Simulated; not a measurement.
Reactions of CH2BClFN (`C=NB(F)Cl`).

Gas-phase electronic energies from the program, PBE0-D4/def2-TZVP geometries. CBS: MP2 limit from def2 TZ/QZ plus the TZ coupled-cluster correction, frozen cores. This one scheme is used for every species. Functionals use def2-TZVPP. For Br outer-core shells are correlated without core-valence functions, which leaves a few kJ/mol of doubt a bond. Scalar relativity is left out up to krypton. One conformer a species, not always the lowest.

```tsv
reaction	CCSD(T)/CBS(def2) (kJ/mol)
`C=NB(F)Cl` + H–F → `C=NB(F)F` + HCl	?
`C=NB(F)Cl` + `C=C[SiH2]O` → `O[SiH2]B(F)Cl` + `C=CN=C`	?
`C=NB(F)Cl` + `CC(C)N` → `CC(C)NB(F)Cl` + `C=N`	-59
`C=NB(F)Cl` + `CNC(C)C` → `CC(C)NB(F)Cl` + `C=NC`	-78
`C=NB(F)Cl` + `CO[SiH](O)F` → `COB(F)Cl` + `C=N[SiH](O)F`	?
`C=NB(F)Cl` + H₂O → `C=NB(O)F` + HCl	-38
`C=NB(F)Cl` + CH₃SH → `CSB(F)Cl` + `C=N`	-3
`C=NB(F)Cl` + `OC(F)(F)F` → `FB(Cl)OC(F)(F)F` + `C=N`	-32
`C=NB(F)Cl` + `C[SiH2][SiH](O)F` → `C[SiH2]B(F)Cl` + `C=N[SiH](O)F`	20
`C=NB(F)Cl` + `CCC(C)Br` → `C=NB(F)Br` + `CCC(C)Cl`	16
```

(1) Fill in the missing values. (Best estimate.)

Largest T1 diagnostic: 0.013, for `C=NB(F)F`.

## Answers

(1) Computed: `C=NB(F)Cl` + H–F → `C=NB(F)F` + HCl: -53.4 kJ/mol; `C=NB(F)Cl` + `C=C[SiH2]O` → `O[SiH2]B(F)Cl` + `C=CN=C`: +123.7 kJ/mol; `C=NB(F)Cl` + `CO[SiH](O)F` → `COB(F)Cl` + `C=N[SiH](O)F`: -0.6 kJ/mol.

Wall times of runs on species here: PBE0-D4/def2-TZVP vibrational analysis (24 runs), 0.8 s to 5.1 min each. They ran on 2 to 4 threads of various AMD EPYC, Arm Neoverse and Intel Xeon processors (where recorded), plus one NVIDIA H100 GPU for 2 of the runs. Some shared hosts and GPUs; development build.
